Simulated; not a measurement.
Fm3+, 97 electrons, occupied as [Rn] 5f11 (the NIST ground configuration). Calculated with a radial shooting solver on a logarithmic mesh with Libxc functionals: scalar-relativistic Kohn-Sham, PBEsol, spin-unpolarised, spherical densities, point nucleus.

Unscreened Slater integrals over Kohn-Sham orbitals (cm^-1).

| integral | value |
|---|---|
| F0(5f,5f) | 188520 |
| F2(5f,5f) | 93399 |
| F4(5f,5f) | 60969 |
| F6(5f,5f) | 44769 |
| F0(5f,6p) | 145580 |
| F2(5f,6p) | 62900 |
| G2(5f,6p) | 39582 |
| G4(5f,6p) | 29441 |
| F0(5f,6s) | 169900 |
| G3(5f,6s) | 51882 |
| F0(5f,5d) | 218050 |
| F2(5f,5d) | 104810 |
| F4(5f,5d) | 68072 |
| G1(5f,5d) | 126130 |
| G3(5f,5d) | 78142 |
| G5(5f,5d) | 55864 |
| F0(6p,6p) | 127620 |
| F2(6p,6p) | 69949 |
| F0(6p,6s) | 140190 |
| G1(6p,6s) | 85311 |
| F0(6p,5d) | 156140 |
| F2(6p,5d) | 50865 |
| G1(6p,5d) | 14208 |
| G3(6p,5d) | 13684 |
| F0(6s,6s) | 159570 |
| F0(6s,5d) | 187930 |
| G2(6s,5d) | 32352 |
| F0(5d,5d) | 265720 |
| F2(5d,5d) | 140380 |
| F4(5d,5d) | 95833 |

Derived for the open shells (J is the average intra-shell exchange parameter used in DFT+U). 5f: F4/F2 = 0.653, F6/F2 = 0.479, J = (286 F2 + 195 F4 + 250 F6)/6435 = 7738 cm^-1.

Time and hardware: the calculation behind this needed 0.15 s (wall time) on one thread (processor not recorded).
